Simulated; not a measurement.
Polarisabilities and homonuclear dispersion coefficients (atomic units). Calculated with a radial shooting solver on a logarithmic mesh with Libxc functionals: scalar-relativistic Kohn-Sham, exchange-only LDA, spin-polarised, spherical densities, finite nucleus; Fermi nuclear charge, rms radius of each element as measured or else 0.836 A^(1/3) + 0.57 fm. Response by self-consistent Sternheimer equations with the Hartree and adiabatic exchange-only LDA kernel, the relativistic mass of each level held fixed and spin-orbit coupling left out. "Uncoupled" leaves out the induced potential. Quadrupole and octupole values are given only where no p, d or f shell is open.

\begin{tabular}{lrrrrrrrr}
species & configuration & alpha1 (bohr^3) & alpha1, uncoupled & alpha2 (bohr^5) & alpha3 (bohr^7) & C6 & C8 & recommended alpha1 \\ \hline
He & [He] & 1.765 & 1.946 & 4.087 & 23.06 & 2.027 & 24.80 & 1.38375 +/- 2e-05 \\
Li+ & [He] & 0.2196 & 0.2358 & 0.1496 & 0.2514 & 0.09381 & 0.3500 & - \\
Be2+ & [He] & 0.05726 & 0.06049 & 0.01847 & 0.01489 & 0.01272 & 0.02278 & - \\
B3+ & [He] & 0.02106 & 0.02201 & 0.003949 & 0.001868 & 0.002862 & 0.003003 & - \\
C4+ & [He] & 0.009477 & 0.009838 & 0.001161 & 0.0003608 & 0.0008697 & 0.0005989 & - \\
N5+ & [He] & 0.004875 & 0.005034 & 0.0004203 & 0.00009238 & 0.0003215 & 0.0001556 & - \\
O6+ & [He] & 0.002757 & 0.002836 & 0.0001763 & 0.00002886 & 0.0001355 & 0.00004852 & - \\
F7+ & [He] & 0.001675 & 0.001717 & 0.00008258 & 0.00001045 & 0.00006307 & 0.00001751 & - \\
Ne8+ & [He] & 0.001075 & 0.001099 & 0.00004210 & 4.244e-06 & 0.00003217 & 7.210e-06 & - \\
\end{tabular}

Recommended values: Schwerdtfeger and Nagle, table of static dipole polarisabilities (2023 update), measured or computed.

Cost: 9 timed runs behind this took 0.09 to 3.3 s of wall time each (median 0.1 s), on one thread (processor not recorded).
